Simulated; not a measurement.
Consider the cleavage of the Si–B bond: `OBB[SiH3]` + `C1NCS1` → `[SiH3]N1CSC1` + `BBO`.

Calculated with an electronic-structure code (gas phase, PBE0-D4/def2-TZVP geometries, no zero-point term in ΔE). CBS: MP2 limit from def2 TZ/QZ plus the TZ coupled-cluster correction, frozen cores. Functionals use def2-TZVPP. One conformer a species, not always the lowest.

`OBB[SiH3]`:

Z-matrix (Å, degrees):
```
Si
B 1 2.012
H 1 1.490 2 112.9
H 1 1.489 2 114.8 3 124.5
H 1 1.495 2 105.2 3 -117.3
B 2 1.661 1 123.2 3 -135.9
H 2 1.200 1 115.6 3 40.7
O 6 1.357 2 124.6 1 -88.2
H 6 1.215 2 116.4 1 90.0
H 8 0.960 6 113.4 2 178.6
```

`C1NCS1`:

Z-matrix (Å, degrees):
```
C
S 1 1.828
N 1 1.460 2 91.7
H 1 1.092 2 113.8 3 117.4
H 1 1.096 2 111.7 3 -117.9
C 2 1.828 1 74.5 3 12.7
H 3 1.012 1 113.9 2 -136.6
H 6 1.092 2 113.8 1 -130.1
H 6 1.096 2 111.7 1 105.2
```

`[SiH3]N1CSC1`:

```xyz
12

Si    1.312    0.610   -0.794
N     0.041   -0.173    0.057
C    -0.372    0.035    1.434
S    -1.942   -0.864    1.159
C    -1.155   -0.789   -0.491
H     2.480    0.693    0.120
H     1.620   -0.211   -1.994
H     0.987    1.994   -1.254
H    -0.539    1.081    1.717
H     0.278   -0.442    2.174
H    -1.721   -0.162   -1.191
H    -0.988   -1.773   -0.938
```

`BBO`:

Z-matrix (Å, degrees):
```
B
B 1 1.671
H 1 1.200 2 122.0
H 1 1.200 2 122.0 3 -174.5
O 2 1.357 1 123.3 3 -92.7
H 2 1.214 1 118.1 3 87.3
H 5 0.960 2 113.4 1 -180.0
```

| level | ΔE (eV) |
| --- | --- |
| PBE0-D4 | -0.42 |
| PBE0 | -0.39 |
| SCS-MP2/def2-TZVPP | -0.65 |
| HF/CBS(def2) | -0.69 |

**Question.** What does CCSD(T)/CBS give? (Estimate.)

**Answer.** Computed: -0.54 eV. The listed levels differ from it by 0.12, 0.15, -0.11, -0.15 eV.

Largest T1 diagnostic among the species: 0.014.

From PBE to PBE0 (25 % exact exchange), in def2-TZVPP and without D4, ΔE moves by −0.07 eV. The D4 term adds −0.07 eV with B3LYP and −0.04 eV with PBE0; it sums over pairs of atoms, weighted by their polarisabilities, and B3LYP, whose exchange is more repulsive, gets the larger term.

B3LYP here is the variant with VWN-RPA as its local correlation; programs differ in this.

CCSD(T)/CBS has its own doubt, a few kJ/mol and more with outer-core shells, so smaller differences from it don't rank the levels.

Wall times of runs on species here (7 to 12 atoms): PBE0-D4/def2-TZVPP single point (4 runs), 1.2 to 3.5 s each on 2 to 4 threads; PBE0-D4/def2-TZVP relaxation (4 runs), 8.5 s to 1.9 min each on 2 to 4 threads; CCSD(T)/def2-TZVPP single point (4 runs), 12 s to 2.8 min each on 2 to 4 threads; PBE0-D4/def2-TZVP vibrational analysis (3 runs), 35 s to 2.2 min each on 2 threads. They ran on various Arm Neoverse and Intel Xeon processors. The hosts were shared, so the times are rough. The program was a development build.
